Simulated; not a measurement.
`N/C(Cl)=N/[SiH3]` + `NC(Cl)=[Se]` → `[SiH3]NC(Cl)=[Se]` + `N=C(N)Cl`  (ligand exchange at the Si–N bond)

Program: an electronic-structure code. Geometries: PBE0-D4/def2-TZVP. ΔE: electronic, gas phase. CBS: MP2 limit from def2 TZ/QZ plus the TZ coupled-cluster correction, frozen cores. DFT in def2-TZVPP. For Se outer-core shells are correlated without core-valence functions, which leaves a few kJ/mol of doubt a bond. Scalar relativity is left out up to krypton. One conformer a species, not always the lowest.

```
            species  BLYP-D4 energy (Eh)
 `N/C(Cl)=N/[SiH3]`           -900.38140
      `NC(Cl)=[Se]`          -2955.88507
`[SiH3]NC(Cl)=[Se]`          -3246.60431
         `N=C(N)Cl`           -609.65835
```

**Question.** Work out ΔE.

**Answer.** ΔE = (-3246.60431) + (-609.65835) − (-900.38140) − (-2955.88507) = 0.00381 Eh = +10.0 kJ/mol. CCSD(T)/CBS gives +3.1 kJ/mol.

Largest T1 diagnostic among the species: 0.016.

In def2-TZVPP, CCSD(T) changes the Hartree–Fock value by −10.4 kJ/mol (the triples alone add −0.7 kJ/mol) and MP2 changes it by −8.1 kJ/mol. Leaving LDA and LC-ωPBE aside and taking each functional with its dispersion term where it has one, the values, not all of them listed here, spread over 3.9 kJ/mol, from PBE-QIDH to r2SCAN-D4.

Wall-clock times of runs on species here (6 to 10 atoms): BLYP-D4/def2-TZVPP single point (4 runs), 1.3 to 2.4 s each; PBE0-D4/def2-TZVP vibrational analysis (4 runs), 54 s to 2.8 min each. They ran on 2 to 4 threads of AMD EPYC 7B13 or Intel Xeon Platinum 8581C (where recorded). Some hosts were shared, and the program was a development build.
